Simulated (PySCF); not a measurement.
A species of formula C7H9N has this rotational fingerprint, computed with wB97X-D/def2-SVPD in PySCF (dipole) on a GFN2-xTB geometry, gas phase:

| Item | Value |
| --- | --- |
| Rotational constants | A = 4618, B = 1497, C = 1238 MHz |
| Dipole components | \|μa\| = 1.19 D, \|μb\| = 0.00 D, \|μc\| = 0.35 D |
| Inertial defect | -38.79 u·Å² |
| κ | -0.85 |

Question: Which candidate fits, each taken in the one conformer that was computed?
A. `[NH2:1][CH2:2][c:3]1[cH:4][cH:5][cH:6][cH:7][cH:8]1` with H–N1–C2–C3 59° and -59°, N1–C2–C3–C4 -88°
B. `[CH3:1][CH2:2][C:3]1=[C:4]([C:5]#[N:6])[CH2:7][CH2:8]1` with C1–C2–C3–C4 -1°
C. `[NH2:1][CH2:2][C:3]1=[CH:4][C@@H:5]2[C@@H:6]3[C@H:7]1[C@H:8]23` with H–N1–C2–C3 -59° and 59°, N1–C2–C3–C4 109°
D. `CC(C#N)=C1CCC1`

Answer: A. It is NCc1ccccc1, an asymmetric top, point group Cs. The candidates at the same level (rigid rotor, commonest isotopes):

| SMILES | A (MHz) | B (MHz) | C (MHz) | μa (D) | μb (D) | μc (D) | Δ (u·Å²) | point group | rotor |
| --- | --- | --- | --- | --- | --- | --- | --- | --- | --- |
| NCC1=C[C@@H]2[C@@H]3[C@H]1[C@H]23 | 5132 | 1560 | 1404 | 1.96 | 0.62 | 0.36 | -62.57 | C1 | near-prolate asymmetric top |
| CC(C#N)=C1CCC1 | 3682 | 1488 | 1088 | 4.01 | 2.59 | 0.01 | -12.58 | near Cs | asymmetric top |
| NCc1ccccc1 | 4618 | 1497 | 1238 | 1.19 | 0.00 | 0.35 | -38.79 | Cs | asymmetric top |
| CCC1=C(C#N)CC1 | 2322 | 2185 | 1158 | 4.72 | 0.46 | 0.00 | -12.60 | Cs | asymmetric top |

`CCC1=C(C#N)CC1` has A 50 % too low; `NCC1=C[C@@H]2[C@@H]3[C@H]1[C@H]23` has C 13 % too high; `CC(C#N)=C1CCC1` has A 20 % too low. In the right answer the mirror of this Cs structure is the ac plane, so μb vanishes by symmetry. No structure here is proved a minimum.

Run times: 4 timed runs behind this (TDDFT wB97X-D/def2-SVPD; inputs of 17 atoms) took 38 to 91 s of wall time each, on one thread of Arm Neoverse V2 (where recorded). Some hosts were shared with other jobs, which can slow a run.
